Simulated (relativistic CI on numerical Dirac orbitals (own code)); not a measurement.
## Sensitivity of the levels of Rg²³⁺ to α and to the nuclear radius

Method of calculation: Dirac-Coulomb-Breit CI, KLI orbitals optimised for each configuration, derivatives by finite differences, unscaled Slater integrals, QED left out (own radial code, finite nucleus).

Configurations in the expansion (outside the closed core [Xe] 4f14 5d10): 5f8.6s2, 5f10, 5f9.6s. The list is cut by size and lacks configurations that can hold low levels.

With x = (α/α₀)² − 1 an excitation energy changes as ω = ω₀ + qx; K = 2q/ω₀ is the relative enhancement. Terms are leading LS components, so labels can repeat. The field-shift factor is F = δν/δ⟨r²⟩ for the transition from the lowest level.

Lowest level 5f8.6s2 5G_6.

```csv
Level,ω₀ (cm⁻¹),q (cm⁻¹),K,F (GHz/fm²)
5f8.6s2 5D_4,7122.6,-4419,-1.24,-3.04
5f8.6s2 3P_2,23739.3,886.5,0.0747,3.24
5f8.6s2 7F_5,34119.2,41350,2.42,39.3
5f8.6s2 7F_3,40570.8,40380,1.99,38.8
5f8.6s2 5D_0,41252.6,19540,0.947,16.2
5f8.6s2 7F_6,42660.5,27450,1.29,28.6
5f8.6s2 7F_1,49663.9,44930,1.81,42.6
5f8.6s2 3H_4,55211.3,30370,1.1,32.6
5f8.6s2 5L_10,60720.5,31470,1.04,35.7
5f8.6s2 3I_7,61370.3,30440,0.992,34.7
5f8.6s2 5H_5,67705.4,34580,1.02,37.9
5f8.6s2 3K_8,68400.3,32190,0.941,36.9
5f8.6s2 5G_3,71858.2,36160,1.01,40.2
```

At this charge energies of transitions that change n are usually good to better than 1 %, and those within a shell (Δn = 0) to a few per cent. Terms inside the open d or f shell come out 10 to 20 % too wide with unscaled integrals.
